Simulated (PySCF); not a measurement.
A series of related molecules.

All values: wB97X-D/def2-SVPD (PySCF) at PBE0-D3(BJ)/def2-SVP geometries, gas phase, one conformer each. Core orbitals are frozen in the response; Δα² is half the sum of the squared differences of the principal polarisabilities.

Question: Rank by vertical ionisation energy (ΔSCF), lowest first.
A. `OB(O)[SiH2]O[SiH2][SiH3]`
B. `CC(=O)[SiH2]O[SiH2][SiH3]`
C. `[SiH3][SiH2]O[SiH2]c1ccncc1`

Answer: B (9.11 eV), C (9.50 eV), A (10.08 eV).

Question: Rank by polarisability anisotropy Δα, highest first.
A. `[CH3:1][N:2]([CH3:3])[C:4](=[O:5])[SiH2:6][O:7][SiH2:8][SiH3:9]` with N2–C4–Si6–O7 -1°, C4–Si6–O7–Si8 -164°, Si6–O7–Si8–Si9 29°
B. `[OH:1][B:2]([OH:3])[SiH2:4][O:5][SiH2:6][SiH3:7]` with H–O1–B2–O3 180°, O1–B2–O3–H 0°, O1–B2–Si4–O5 0°, B2–Si4–O5–Si6 175°, Si4–O5–Si6–Si7 -178°
C. `[CH3:1][C:2](=[O:3])[SiH2:4][O:5][SiH2:6][SiH3:7]` with C1–C2–Si4–O5 180°, C2–Si4–O5–Si6 -2°, Si4–O5–Si6–Si7 -67°
D. `[CH2:1]=[CH:2][CH2:3][SiH2:4][O:5][SiH2:6][SiH3:7]` with C1–C2–C3–Si4 -110°, C2–C3–Si4–O5 58°, C3–Si4–O5–Si6 2°, Si4–O5–Si6–Si7 51°

Answer: A (6.33 Å³), B (4.60 Å³), C (3.39 Å³), D (3.00 Å³).

Question: Rank by HOMO energy, lowest first.
A. `c1cnccc1[SiH2]O[SiH2][SiH3]`
B. `OB(O)[SiH2]O[SiH2][SiH3]`
C. `C=CC[SiH2]O[SiH2][SiH3]`

Answer: B (-9.96 eV), A (-9.44 eV), C (-9.06 eV).

All values together:

```json
{"SMILES": "C=CC[SiH2]O[SiH2][SiH3]", "formula": "C3H12OSi3", "μ (D)": "0.82", "HOMO (eV)": "-9.06", "LUMO (eV)": "1.34", "α (Å³)": "18.03", "Δα (Å³)": "3.00", "electrons": "80", "α per electron (Å³)": "0.225", "ΔSCF removal energy (eV)": "9.18"}
{"SMILES": "OB(O)[SiH2]O[SiH2][SiH3]", "formula": "BH9O3Si3", "μ (D)": "0.71", "HOMO (eV)": "-9.96", "LUMO (eV)": "1.01", "α (Å³)": "16.23", "Δα (Å³)": "4.60", "electrons": "80", "α per electron (Å³)": "0.203", "ΔSCF removal energy (eV)": "10.08"}
{"SMILES": "CN(C)C(=O)[SiH2]O[SiH2][SiH3]", "formula": "C3H13NO2Si3", "μ (D)": "3.51", "HOMO (eV)": "-9.07", "LUMO (eV)": "1.17", "α (Å³)": "20.09", "Δα (Å³)": "6.33", "electrons": "96", "α per electron (Å³)": "0.209", "ΔSCF removal energy (eV)": "9.09"}
{"SMILES": "[SiH3][SiH2]O[SiH2]c1ccncc1", "formula": "C5H11NOSi3", "μ (D)": "1.09", "HOMO (eV)": "-9.44", "LUMO (eV)": "0.12", "α (Å³)": "21.20", "Δα (Å³)": "4.74", "electrons": "98", "α per electron (Å³)": "0.216", "ΔSCF removal energy (eV)": "9.50"}
{"SMILES": "CC(=O)[SiH2]O[SiH2][SiH3]", "formula": "C2H10O2Si3", "μ (D)": "3.07", "HOMO (eV)": "-9.01", "LUMO (eV)": "0.36", "α (Å³)": "16.76", "Δα (Å³)": "3.39", "electrons": "80", "α per electron (Å³)": "0.210", "ΔSCF removal energy (eV)": "9.11"}
```

Conformers: `[CH2:1]=[CH:2][CH2:3][SiH2:4][O:5][SiH2:6][SiH3:7]` with C1–C2–C3–Si4 -110°, C2–C3–Si4–O5 58°, C3–Si4–O5–Si6 2°, Si4–O5–Si6–Si7 51°; `[OH:1][B:2]([OH:3])[SiH2:4][O:5][SiH2:6][SiH3:7]` with H–O1–B2–O3 180°, O1–B2–O3–H 0°, O1–B2–Si4–O5 0°, B2–Si4–O5–Si6 175°, Si4–O5–Si6–Si7 -178°; `[CH3:1][N:2]([CH3:3])[C:4](=[O:5])[SiH2:6][O:7][SiH2:8][SiH3:9]` with N2–C4–Si6–O7 -1°, C4–Si6–O7–Si8 -164°, Si6–O7–Si8–Si9 29°; `[SiH3:1][SiH2:2][O:3][SiH2:4][c:5]1[cH:6][cH:7][n:8][cH:9][cH:10]1` with Si1–Si2–O3–Si4 -22°, Si2–O3–Si4–C5 0°, O3–Si4–C5–C6 91°; `[CH3:1][C:2](=[O:3])[SiH2:4][O:5][SiH2:6][SiH3:7]` with C1–C2–Si4–O5 180°, C2–Si4–O5–Si6 -2°, Si4–O5–Si6–Si7 -67°.

Question: By how much does the ΔSCF value exceed −ε(HOMO) over the species that have both?

Answer: By 0.02 to 0.12 eV, 0.09 eV on average, over 5 species.

Timing: 5 timed runs behind this (TDDFT wB97X-D/def2-SVPD; inputs of 16 to 22 atoms) took 3.4 to 15 min of wall time each (median 4.4 min), on one thread of Arm Neoverse V1 or Arm Neoverse V2. The hosts were shared with other jobs.
